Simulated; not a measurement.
Results of a calculation; reference values are marked as such.
Question: Spin polarisation of the 6s1 shell in the lutetium ion Lu2+. Start: [Xe] 4f14 6s(up 0.5, down 0.5); electrons of 6s are moved from spin down to spin up, other shells keep equal spins. Code: a radial shooting solver on a logarithmic mesh with Libxc functionals. Model: scalar-relativistic Kohn-Sham, r2SCAN, spin-polarised, spherical densities, finite nucleus; meta-GGA in the generalised Kohn-Sham scheme; Fermi nuclear charge, rms radius of each element as measured or else 0.836 A^(1/3) + 0.57 fm. Estimate the energy gained and the exchange splitting at a moment of 1 Bohr magnetons.

Answer: At moment 1 the spin-polarisation energy is -0.532 eV and the 6s exchange splitting 2.160 eV, that is 2.160 eV per Bohr magneton; E = -I m^2/4 would give I = 2.130 eV.

Time and hardware: two timed runs behind this took 0.28 s of wall time each, on one thread (processor not recorded).
